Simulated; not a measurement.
## Energy profile

The step: C₇H₉F₃O₂ (C=CC(C)(C)OC(=O)C(F)(F)F) → C₂HF₃O₂ (O=C(O)C(F)(F)F) + C₅H₈ (C=CC(=C)C); bonds formed: O1–H13; bonds broken: O7–C8, C12–H13 (atoms numbered as in the saddle structure below).

```
21
angstrom
O 0.4271 2.0543 -1.0567
C -0.5240 1.7972 -0.2875
C -1.1900 3.0164 0.4045
F -1.0926 4.1239 -0.3240
F -0.5781 3.2435 1.5792
F -2.4790 2.7993 0.6567
O -0.9559 0.6800 0.0345
C 0.6536 -0.9634 -0.1162
C 0.6383 -1.0646 1.3612
C -0.2503 -1.7524 -0.9238
C -1.0590 -2.6911 -0.4354
C 1.7127 -0.2768 -0.7626
H 1.1957 0.7955 -0.9814
H 1.1322 -0.2027 1.8080
H 1.2135 -1.9565 1.6403
H -0.3685 -1.1500 1.7622
H -0.2085 -1.5731 -1.9932
H -1.6795 -3.2881 -1.0923
H -1.1235 -2.9020 0.6253
H 1.9605 -0.6374 -1.7598
H 2.5752 -0.0520 -0.1392
```

Electronic energies by CCSD(T) at an estimated basis limit (MP2 extrapolated from triple and quadruple zeta, plus CCSD(T) − MP2 in triple zeta), on PBE0-D4/def2-TZVP structures; C7H9F3O2, singlet; no counterpoise correction. Program: an electronic-structure code. Basis: def2-TZVPP and def2-QZVPP. Cores are frozen in the correlated methods. Extrapolation: Hartree–Fock as exp(−7.88 √X), correlation as X^−2.97.

**Question.** Give the profile in kJ/mol, counted from the start structure. (Judge from chemistry; the value comes from the calculation.)

**Answer.** By the calculation:
```json
{"point": "start structure", "kJ/mol": "0.0"}
{"point": "saddle", "kJ/mol": "169.0"}
{"point": "end structure", "kJ/mol": "30.8"}
{"point": "separated: C2HF3O2 (linked as [O][C]([OH])[C]([F])([F])[F]; O1, C2, C3, F4, F5, F6, O7, H13; singlet) + C5H8 (linked as [CH2][CH][C]([CH2])[CH3]; C8, C9, C10, C11, C12, H14, H15, H16, H17, H18, H19, H20, H21; singlet)", "kJ/mol": "59.5"}
```

No T1 diagnostic of these runs exceeds 0.019. The restricted Hartree–Fock reference is unstable towards an unrestricted one at one or more of these structures.

For scale, one of the runs: CCSD(T)/def2-TZVPP, 498 basis functions (an equivalent command: `dft run in.yaml --threads 11 --backend cuda`). The run took 51 s on 11 CPU threads and one NVIDIA H100 (shared host), with 3.8 GiB of host memory at its peak.
